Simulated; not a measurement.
Program: an electronic-structure code.

Input file:

```yaml
crystal:
  periodic: [false, false, false]
  atoms:
    - { symbol: O, position_ang: [1.149074, -0.042356, -1.332084] }
    - { symbol: C, position_ang: [0.385137, -0.1357, -0.20475] }
    - { symbol: C, position_ang: [0.730001, -0.881424, 0.855402] }
    - { symbol: F, position_ang: [1.885006, -1.585968, 0.834498] }
    - { symbol: Si, position_ang: [-1.202518, 0.861326, -0.232455] }
    - { symbol: F, position_ang: [-1.932274, 0.591329, 1.202321] }
    - { symbol: H, position_ang: [1.941319, -0.590913, -1.215946] }
    - { symbol: H, position_ang: [0.153171, -0.98551, 1.774418] }
    - { symbol: H, position_ang: [-0.921422, 2.313973, -0.358499] }
    - { symbol: H, position_ang: [-2.104394, 0.403944, -1.319903] }
basis:
  gaussian: { orbitals: def2-SVP }
hamiltonian:
  xc: b3lyp
neb:
  order_check: false
  images: 7
  f_tol: 0.05
  max_iterations: 8
  final_atoms:
    - { symbol: O, position_ang: [1.50572312, 0.60033999, -0.64706168] }
    - { symbol: C, position_ang: [0.43480115, -0.03691872, -0.09504637] }
    - { symbol: C, position_ang: [0.52655591, -1.25876417, 0.45713015] }
    - { symbol: F, position_ang: [1.71484555, -1.90250441, 0.47202723] }
    - { symbol: Si, position_ang: [-1.20342307, 0.8674203, -0.15970956] }
    - { symbol: F, position_ang: [-1.18588937, 2.15225515, 0.84226998] }
    - { symbol: H, position_ang: [2.28826646, 0.03380874, -0.55345049] }
    - { symbol: H, position_ang: [-0.28827848, -1.81942402, 0.91658474] }
    - { symbol: H, position_ang: [-1.44702799, 1.37928212, -1.53010711] }
    - { symbol: H, position_ang: [-2.26247326, -0.06679397, 0.3003651] }
  initial_path:
    images:
      - { positions_ang: [[1.149074, -0.042356, -1.332084], [0.385137, -0.1357, -0.20475], [0.730001, -0.881424, 0.855402], [1.885006, -1.585968, 0.834498], [-1.202518, 0.861326, -0.232455], [-1.932274, 0.591329, 1.202321], [1.941319, -0.590913, -1.215946], [0.153171, -0.98551, 1.774418], [-0.921422, 2.313973, -0.358499], [-2.104394, 0.403944, -1.319903]] }
      - { positions_ang: [[1.22552641, 0.05071305, -1.24370901], [0.38260737, -0.11904763, -0.19401966], [0.68163863, -0.94168833, 0.79442978], [1.86774528, -1.63210646, 0.79020028], [-1.20912208, 0.86023974, -0.22797619], [-1.82207915, 0.80427202, 1.21959546], [2.0052087, -0.49681168, -1.11984009], [0.08978892, -1.1294863, 1.66249764], [-0.97369951, 2.25084218, -0.5469986], [-2.16451456, 0.30177442, -1.13117762]] }
      - { positions_ang: [[1.30197881, 0.14378209, -1.15533402], [0.38007774, -0.10239525, -0.18328931], [0.63327625, -1.00195266, 0.73345756], [1.85048456, -1.67824492, 0.74590255], [-1.21572615, 0.85915347, -0.22349738], [-1.7118843, 1.01721504, 1.23686991], [2.0690984, -0.40271037, -1.02373418], [0.02640684, -1.27346261, 1.55057729], [-1.02597703, 2.18771136, -0.73549819], [-2.22463512, 0.19960483, -0.94245224]] }
      - { positions_ang: [[1.37843122, 0.23685114, -1.06695903], [0.37754811, -0.08574288, -0.17255897], [0.58491388, -1.06221699, 0.67248534], [1.83322383, -1.72438337, 0.70160483], [-1.22233023, 0.85806721, -0.21901856], [-1.60168946, 1.23015806, 1.25414437], [2.1329881, -0.30860905, -0.92762827], [-0.03697524, -1.41743891, 1.43865693], [-1.07825454, 2.12458054, -0.92399779], [-2.28475567, 0.09743525, -0.75372686]] }
      - { positions_ang: [[1.45488362, 0.32992019, -0.97858404], [0.37501848, -0.0690905, -0.16182863], [0.53655151, -1.12248132, 0.61151312], [1.81596311, -1.77052183, 0.65730711], [-1.2289343, 0.85698095, -0.21453975], [-1.49149461, 1.44310108, 1.27141883], [2.1968778, -0.21450773, -0.83152236], [-0.10035731, -1.56141521, 1.32673658], [-1.13053206, 2.06144972, -1.11249738], [-2.34487623, -0.00473434, -0.56500147]] }
      - { positions_ang: [[1.46759349, 0.39752514, -0.89570345], [0.38996415, -0.06104756, -0.14513306], [0.53405261, -1.15655204, 0.57291738], [1.79068372, -1.80351748, 0.61098714], [-1.2225565, 0.85959079, -0.2008322], [-1.4150933, 1.6203896, 1.16413162], [2.21972496, -0.15242862, -0.76200439], [-0.1473376, -1.62591741, 1.22419862], [-1.20965604, 1.89090782, -1.21689982], [-2.32427549, -0.02024925, -0.34865983]] }
      - { positions_ang: [[1.48030337, 0.46513009, -0.81282286], [0.40490981, -0.05300461, -0.1284375], [0.53155371, -1.19062275, 0.53432163], [1.76540433, -1.83651312, 0.56466717], [-1.21617869, 0.86220062, -0.18712466], [-1.33869199, 1.79767812, 1.05684441], [2.24257213, -0.0903495, -0.69248642], [-0.1943179, -1.69041962, 1.12166066], [-1.28878003, 1.72036592, -1.32130225], [-2.30367475, -0.03576415, -0.13231819]] }
      - { positions_ang: [[1.49301324, 0.53273504, -0.72994227], [0.41985548, -0.04496167, -0.11174193], [0.52905481, -1.22469346, 0.49572589], [1.74012494, -1.86950877, 0.5183472], [-1.20980088, 0.86481046, -0.17341711], [-1.26229068, 1.97496663, 0.94955719], [2.26541929, -0.02827038, -0.62296845], [-0.24129819, -1.75492182, 1.0191227], [-1.36790401, 1.54982402, -1.42570468], [-2.28307401, -0.05127906, 0.08402346]] }
      - { positions_ang: [[1.50572312, 0.60033999, -0.64706168], [0.43480115, -0.03691872, -0.09504637], [0.52655591, -1.25876417, 0.45713015], [1.71484555, -1.90250441, 0.47202723], [-1.20342307, 0.8674203, -0.15970956], [-1.18588937, 2.15225515, 0.84226998], [2.28826646, 0.03380874, -0.55345049], [-0.28827848, -1.81942402, 0.91658474], [-1.44702799, 1.37928212, -1.53010711], [-2.26247326, -0.06679397, 0.3003651]] }
  n_images: 5
```

Run as:

```bash
$ dft run input.yaml --threads 2 --pin off --max-ram 3072MiB --backend cpu --events-out ev --progress --plain --runs-dir out
```

Problem. What happens when this is run?

Solution. The program refused the input.

```
Error: YAML parse error: error: line 45 column 3: unknown field `n_images`, expected one of images, spring, climbing, order_check, relax_end_points, f_tol, exx_force_gate, max_iterations, max_displacement, density_extrapolation, optimiser, initial_path, freeze_fraction, magnetization_jump, magnetization_bend, levels_near_fermi, parallel_images, constraints, final_atoms
  --> <input>:45:3
   |
43 |       - { positions_ang: [[1.49301324, 0.53273504, -0.72994227], [0…
44 |       - { positions_ang: [[1.50572312, 0.60033999, -0.64706168], [0…
45 |   n_images: 5
   |   ^ unknown field `n_images`, expected one of images, spring, climbing, order_check, relax_end_points, f_tol, exx_force_gate, max_iterations, max_displacement, density_extrapolation, optimiser, initial_path, freeze_fraction, magnetization_jump, magnetization_bend, levels_near_fermi, parallel_images, constraints, final_atoms
```

The B3LYP/def2-SVP path search behind this (10 atoms in its input) lasted 0.03 s of wall time on 2 threads of Arm Neoverse V2. The host was shared, so the time is rough. The program was a development build.
